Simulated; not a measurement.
One change: `C[N](C)[V](=[NH])([NH2])[NH2]` becomes `[NH]=[V]([NH2])([NH2])[NH2]`.

PBE0-D4/def2-TZVP geometries, multiplicity 1. Each molecule was computed in one conformer, which needn't be the lowest.

Scalar relativity is left out up to krypton.

```json
{"property": "size of the dipole moment (ωB97M-V/def2-TZVPP) / D", "`C[N](C)[V](=[NH])([NH2])[NH2]`": "0.63"}
{"property": "HOMO–LUMO gap (PBE0/def2-TZVPP) / eV", "`C[N](C)[V](=[NH])([NH2])[NH2]`": "5.33"}
{"property": "LUMO energy (ωB97M-V/def2-TZVPP) / eV", "`C[N](C)[V](=[NH])([NH2])[NH2]`": "0.97"}
{"property": "HOMO–LUMO gap (ωB97M-V/def2-TZVPP) / eV", "`C[N](C)[V](=[NH])([NH2])[NH2]`": "9.71"}
{"property": "size of the dipole moment (B3LYP/def2-TZVPP) / D", "`C[N](C)[V](=[NH])([NH2])[NH2]`": "0.78"}
{"property": "HOMO energy (ωB97M-V/def2-TZVPP) / eV", "`C[N](C)[V](=[NH])([NH2])[NH2]`": "-8.74"}
```

(1) What does the change do to each property? (An estimate is asked.)

Results:

(1) Computed: 
```csv
property,`[NH]=[V]([NH2])([NH2])[NH2]`,shift
size of the dipole moment (ωB97M-V/def2-TZVPP) / D,0.34,-0.29
HOMO–LUMO gap (PBE0/def2-TZVPP) / eV,5.57,0.24
LUMO energy (ωB97M-V/def2-TZVPP) / eV,0.86,-0.11
HOMO–LUMO gap (ωB97M-V/def2-TZVPP) / eV,10.10,0.39
size of the dipole moment (B3LYP/def2-TZVPP) / D,0.47,-0.31
HOMO energy (ωB97M-V/def2-TZVPP) / eV,-9.24,-0.50
```

With PBE0 the HOMO falls by 0.40 eV and the LUMO falls by 0.16 eV, so the gap widens by about 0.24 eV. PBE moves the HOMO by -0.25 eV and ωB97M-V by -0.50 eV. Dipoles are sizes alone; their direction can turn.

B3LYP here is the variant with VWN-RPA as its local correlation; programs differ in this.

Positive LUMOs are unbound, so they and the gaps depend on the basis.

Wall-clock times of runs on species here (12 to 18 atoms): PBE0-D4/def2-TZVPP single point (2 runs), 2 to 9 s each on 2 to 3 threads, plus one NVIDIA H100 GPU for one of the runs; PBE0-D4/def2-TZVP vibrational analysis, 3.1 min on one NVIDIA H100 GPU, with 2 threads. The processor wasn't recorded. Some GPUs were shared with other jobs. The program was a development build.
